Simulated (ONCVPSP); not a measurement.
# Ra (Z = 88): ONCV pseudisation with PBE, scalar-relativistic reference atom.

ONCVPSP 4.0.1 input, shortened (lines: element, Z, core and valence counts, functional; n l f; lmax; l rc ep ncon nbas qcut; lloc lpopt rc5 dvloc0; l nproj debl; icmod fcfact rcfact), PBE, scalar-relativistic:

```
  Ra 88.00   13    3        4      upf
    1    0    2.00
    2    0    2.00
    2    1    6.00
    3    0    2.00
    3    1    6.00
    3    2   10.00
    4    0    2.00
    4    1    6.00
    4    2   10.00
    4    3   14.00
    5    0    2.00
    5    1    6.00
    5    2   10.00
    6    0    2.00
    6    1    6.00
    7    0    1.50
    2
    0    2.85    0.00    4    7    4.60
    1    2.10    0.00    3    8    4.60
    2    2.15    0.22    3    6    4.20
    4    2    2.00    0.00
    0    3    1.10
    1    1    1.60
    2    2    3.60
    3    3.00    1.30
```

In the d channel the program set the typed energies aside and used 0.050, 3.650 Ha.

All-electron outer shells of the reference configuration (PBE, scalar-relativistic, ld1.x):

```tsv
shell	level (eV)	outermost node (bohr)	outermost maximum (bohr)
6s	-37.68	0.86	1.53
6p	-19.26	0.98	1.84
7s	-5.42	1.99	3.95
```

Q: Estimate the cutoffs (Ha) at which the residual kinetic energy of the hardest occupied pseudo-wave falls to 1 and 0.1 mHa per electron.

A: 8.7 Ha and 13 Ha. The cutoffs count occupied waves only; projector 2 of the d channel, the hardest unoccupied one, needs 28 Ha at the loose tolerance.

Q: Does the potential have ghost states?

A: No bound ghost flagged; GHOST(+) flagged for s at 222.5 eV.

Q: Which valence shell sets the plane-wave cutoff?

A: 6p: 9 Ha for 1 mHa per electron, against 7 Ha for 6s.

Q: Tests: 6s2 6p6 7s2; 6s2 6p6 7s1; 6s2 6p6 7s0; 6s2 6p5 7s2. Which has the largest error in its energy relative to the reference configuration, and how large is it?

A: 6s2 6p5 7s2, with -18 meV (all-electron minus pseudo) on +18.63 eV.

The ONCVPSP run behind this took 4.8 s of wall time on one thread (processor not recorded).
